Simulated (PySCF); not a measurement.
# A survey of ²⁹Si NMR shifts

[PySCF: NMR shieldings at PBE0/pcSseg-1/GIAO; geometry from GFN2-xTB; one averaged value for each set of equivalent atoms; in vacuum; one conformer; non-relativistic Hamiltonian]

Shieldings were converted by a linear fit to measured shifts: ²⁹Si: δ = 279.94 − 0.822σ (rms 8.9 ppm, 72 shifts, 25.8 ppm with the 6 outliers that the fit left out vs TMS, solution or neat liquid). A few per cent of atoms miss by over 2 rms, more outside the fitted compound classes.

Q: Give the ²⁹Si shifts of `F[SiH2][SiH3]`, `CCO[Si@@H](O)[SiH2][SiH3]`, `[H]/N=C(\CC#C[SiH3])C(N)=O`, `[SiH3]p1[pH]p1-c1ccccc1`, `C=NCc1cnoc1[SiH3]`, `CO[SiH2]OC[SiH2][SiH3]`.

A: 
```
                                            compound                        environment  δ (ppm)
                               [F:1][SiH2:2][SiH3:3]  Si2: silicon bonded to F, Si, 2 H      2.1
                               [F:1][SiH2:2][SiH3:3]     Si3: silicon bonded to Si, 3 H   -106.3
[CH3:1][CH2:2][O:3][Si@@H:4]([OH:5])[SiH2:6][SiH3:7]  Si4: silicon bonded to 2 O, Si, H    -12.6
[CH3:1][CH2:2][O:3][Si@@H:4]([OH:5])[SiH2:6][SiH3:7]     Si7: silicon bonded to Si, 3 H   -106.9
[CH3:1][CH2:2][O:3][Si@@H:4]([OH:5])[SiH2:6][SiH3:7]   Si6: silicon bonded to 2 Si, 2 H   -126.2
                          [H]/N=C(\CC#C[SiH3])C(N)=O           silicon bonded to C, 3 H    -88.5
                             [SiH3]p1[pH]p1-c1ccccc1           silicon bonded to P, 3 H    -62.2
                                   C=NCc1cnoc1[SiH3]           silicon bonded to C, 3 H    -81.0
    [CH3:1][O:2][SiH2:3][O:4][CH2:5][SiH2:6][SiH3:7]    Si3: silicon bonded to 2 O, 2 H    -38.3
    [CH3:1][O:2][SiH2:3][O:4][CH2:5][SiH2:6][SiH3:7]  Si6: silicon bonded to C, Si, 2 H    -68.5
    [CH3:1][O:2][SiH2:3][O:4][CH2:5][SiH2:6][SiH3:7]     Si7: silicon bonded to Si, 3 H   -104.8
```

Q: Match the shifts -32.8, -55.3, -65.0, -78.4, -93.3 ppm to `FCCCO[Si](F)(F)F`, `C/C(CC#N)=N\[SiH2]C=O`, `O[SiH]1OCCCO1`, `[SiH3]c1nnc(C2CC2)o1`, `CO[SiH]1OCCO1`.

A: -32.8: CO[SiH]1OCCO1 (silicon bonded to 3 O, H, in a 5-membered ring); -55.3: O[SiH]1OCCCO1 (silicon bonded to 3 O, H, in a 6-membered ring); -65.0: C/C(CC#N)=N\[SiH2]C=O (silicon bonded to C, N, 2 H); -78.4: [SiH3]c1nnc(C2CC2)o1 (silicon bonded to C, 3 H); -93.3: FCCCO[Si](F)(F)F (silicon bonded to 3 F, O).

Run times: 11 timed runs behind this (PBE0/pcSseg-1 NMR shielding; inputs of 8 to 19 atoms) took 14 to 79 s of wall time each (median 38 s), on one thread of various Arm Neoverse and Intel Xeon processors. The hosts were shared with other jobs.
